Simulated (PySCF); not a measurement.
Al(H)(OH)2(AsH3) (AlAsH6O2), SMILES [AsH3].[OH][AlH][OH] (of its parts, which are bonded in the computed structure), neutral, multiplicity 1.

The structure is a stationary point at B3LYP-D3(BJ)/def2-SVP. The structure was generated by enumeration; whether it is a known compound was not checked. One conformer was computed; it need not be the lowest.

Two levels are set side by side: TDDFT-PBE/def2-SVPD (PySCF) and TDDFT-LC-ωPBE/def2-SVPD (PySCF). Vertical, same geometry. The lowest singlet is HOMO→LUMO 96 % with PBE and HOMO→LUMO+1 66 %, HOMO→LUMO+3 10 % with the other functional; states are paired by order. Differences are taken from unrounded values.

```
quantity                               TDDFT-LC-ωPBE  TDDFT-PBE  TDDFT-PBE minus TDDFT-LC-ωPBE
-------------------------------------  -------------  ---------  -----------------------------
lowest singlet excitation (eV)                  7.11       5.60                          -1.50
lowest triplet excitation (TDA) (eV)            6.16       5.29                          -0.87
first bright state (f over 0.05) (eV)           7.56       5.90                          -1.66
its oscillator strength                         0.39       0.06                          -0.33
```

Functionals without exact exchange tend to place singlet excitations lower, as here. Differences between two approximate levels are no errors against the true value.

Rough cost on one machine, each run with all the roots and properties that it gave: TDDFT-LC-ωPBE against TDDFT-PBE about 6 times.
